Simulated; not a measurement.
A nudged elastic band was laid between two geometries of AlF₂H₄NO (9 atoms, charge 0, multiplicity 1).

Computed with RKS B3LYP-D4/6-31G* in the program.

| Quantity | Value |
| --- | --- |
| movable images | 7 |
| climbing image | yes |
| spring | 5.0 eV/Å² |
| optimiser | quadratic models (default) |
| start path | through a guess of the saddle point |
| force threshold | 0.03 eV/Å |
| iteration limit | 60 |
| end points | relaxed |

Image 0:

```xyz
9
Properties=species:S:1:pos:R:3
Al -0.529 0.325 -0.567
N 1.271 0.136 -0.332
F -1.249 -0.366 -1.892
F -1.244 1.682 0.085
H 0.168 -0.937 1.113
O -0.810 -0.919 0.951
H 1.813 -0.378 -1.020
H 1.818 0.943 -0.047
H -1.238 -0.486 1.711
```

Image 8:

```xyz
9
Properties=species:S:1:pos:R:3
Al -0.780 0.233 -0.231
N 1.223 0.000 -0.170
F -1.160 -0.386 -1.734
F -0.944 1.891 -0.121
H 1.419 -0.620 0.618
O -1.079 -0.731 1.170
H 1.589 -0.426 -1.023
H 1.705 0.886 -0.017
H -1.974 -0.848 1.508
```

(1) Which bonds break or form, and what moves?

(2) What energy profile does the band end with?

(3) What is the geometry of the highest image?

(4) What are the harmonic wavenumbers there?

Answers

(1) Bonds broken: H5–O6. Bonds formed: N2–H5.

(2) It converged. The highest image is number 2 of 0 to 8, 0.095 eV above the first end and 1.105 eV above the last; the last end lies 1.010 eV below the first. A vibrational analysis at the climbing image gives one clearly imaginary mode, 833i cm⁻¹: a first-order saddle point. The orbitals stay closed-shell, which can raise the energy where a bond breaks towards radicals; this wasn't checked here.

| image | path coordinate (Å) | energy (eV) | H5–O6 (Å) | N2–H5 (Å) |
| --- | --- | --- | --- | --- |
| 0 | 0.00 | 0.000 | 0.99 | 2.11 |
| 1 | 0.34 | 0.021 | 1.02 | 1.82 |
| 2 | 0.68 | 0.095 | 1.15 | 1.46 |
| 3 | 1.00 | -0.279 | 1.47 | 1.16 |
| 4 | 1.32 | -0.721 | 1.84 | 1.04 |
| 5 | 1.64 | -0.872 | 2.12 | 1.03 |
| 6 | 1.96 | -0.951 | 2.31 | 1.02 |
| 7 | 2.27 | -0.995 | 2.45 | 1.02 |
| 8 | 2.59 | -1.010 | 2.56 | 1.02 |

(3) 
```xyz
9
Properties=species:S:1:pos:R:3:forces:R:3
Al -0.675 0.321 -0.547 0.00 0.00 0.00
N 1.171 0.061 -0.213 0.00 0.00 0.00
F -1.286 -0.345 -1.934 0.00 0.00 0.00
F -1.276 1.782 -0.035 0.00 0.00 0.00
H 0.393 -0.682 0.781 0.00 0.00 0.00
O -0.724 -0.895 0.916 0.00 0.00 0.00
H 1.734 -0.491 -0.855 0.00 0.00 0.00
H 1.733 0.841 0.118 0.00 0.00 0.00
H -1.071 -0.592 1.770 0.00 0.00 0.00
```

(4) 833i, 161, 195, 232, 280, 365, 466, 532, 649, 702, 722, 763, 834, 845, 955, 1531, 1620, 1940, 3526, 3614, 3783 cm⁻¹.

Run time: 2.4 min on 2 threads of Intel(R) Xeon(R) Platinum 8488C (Sapphire Rapids) (shared host), peak memory 0.2 GiB.
